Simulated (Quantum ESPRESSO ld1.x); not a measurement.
The numbers below are computed, except where a source is named.
Input (ld1.x (Quantum ESPRESSO 7.5)):

```
 &input
    zed=87.0,
    iswitch=1,
    rel=0,
    dft='SLA-VWN',
    config='[Xe] 4f14 5d10 6s1',
    prefix='ld1',
    max_out_wfc=37,
    file_charge='ld1.rho',
 /
```

Command: `OMP_NUM_THREADS=1 ld1.x < ld1.in > ld1.out`

Output (excerpt):

```
     Program LD1 v.7.5 starts

     --------------------------- All-electron run ----------------------------

     atomic number is 87.00
     dft =SLA-VWN   lsd =0 sic =0 latt =0  beta=0.20 tr2=1.0E-14
     Exchange-correlation= SLA-VWN
                           (   1   2   0   0   0   0   0)
     mesh =2009 r(mesh) =  99.29467 a.u. xmin = -7.00 dx = 0.00800
     1 Ry =  13.60569312 eV

     n l     nl                  e(Ry)          e(Ha)          e(eV)
     1 0     1S 1( 2.00)     -6573.7901     -3286.8950    -89440.9705
     2 0     2S 1( 2.00)     -1130.6608      -565.3304    -15383.4242
     2 1     2P 1( 6.00)     -1092.0370      -546.0185    -14857.9206
     3 0     3S 1( 2.00)      -283.0882      -141.5441     -3851.6108
     3 1     3P 1( 6.00)      -264.3858      -132.1929     -3597.1524
     4 0     4S 1( 2.00)       -72.8536       -36.4268      -991.2232
     4 1     4P 1( 6.00)       -64.4276       -32.2138      -876.5815
     3 2     3D 1(10.00)      -229.3447      -114.6723     -3120.3930
     5 0     5S 1( 2.00)       -20.0153       -10.0077      -272.3224
     5 1     5P 1( 6.00)       -16.9229        -8.4615      -230.2484
     4 2     4D 1(10.00)       -48.7552       -24.3776      -663.3479
     4 3     4F 1(14.00)       -27.2303       -13.6152      -370.4875
     5 2     5D 1(10.00)       -11.6253        -5.8126      -158.1698
     6 0     6S 1( 1.00)        -7.7707        -3.8853      -105.7253

     final scf error:  3.9E-15 reached in  26 iterations

     Etot =  -44912.149686 Ry,  -22456.074843 Ha, -611060.926121 eV

     Ekin =   44899.115124 Ry,   22449.557562 Ha,  610883.581878 eV
     Encl = -106131.261252 Ry,  -53065.630626 Ha,-1443989.371357 eV
     Eh   =   17091.155812 Ry,    8545.577906 Ha,  232537.021091 eV
     Exc  =    -771.159370 Ry,    -385.579685 Ha,  -10492.157734 eV

     normalization and overlap integrals

     s(1S/1S) =  1.000000  <r> =   0.0174  <r2> =    0.0004  r(max) =   0.0116
     s(2S/2S) =  1.000000  <r> =   0.0730  <r2> =    0.0062  r(max) =   0.0627
     s(2P/2P) =  1.000000  <r> =   0.0616  <r2> =    0.0046  r(max) =   0.0485
     s(3S/3S) =  1.000000  <r> =   0.1826  <r2> =    0.0380  r(max) =   0.1703
     s(3P/3P) =  1.000000  <r> =   0.1734  <r2> =    0.0347  r(max) =   0.1598
     s(4S/4S) =  1.000000  <r> =   0.3944  <r2> =    0.1749  r(max) =   0.3731
     s(4P/4P) =  1.000000  <r> =   0.3951  <r2> =    0.1768  r(max) =   0.3701
     s(3D/3D) =  1.000000  <r> =   0.1506  <r2> =    0.0264  r(max) =   0.1247
     s(5S/5S) =  1.000000  <r> =   0.8355  <r2> =    0.7793  r(max) =   0.7851
     s(5P/5P) =  1.000000  <r> =   0.8785  <r2> =    0.8650  r(max) =   0.8172
     s(4D/4D) =  1.000000  <r> =   0.3945  <r2> =    0.1789  r(max) =   0.3585
     s(4F/4F) =  1.000000  <r> =   0.3893  <r2> =    0.1783  r(max) =   0.3104
     s(5D/5D) =  1.000000  <r> =   0.9987  <r2> =    1.1292  r(max) =   0.8995
     s(6S/6S) =  1.000000  <r> =   1.7187  <r2> =    3.2681  r(max) =   1.6390

     ------------------------ End of All-electron run ------------------------
```

Run on one thread of a shared host, so times are rough (Intel(R) Xeon(R) Processor @ 2.60GHz): 0.44 s of CPU time, 1.2 s wall, 26 iterations on 2009 mesh points.
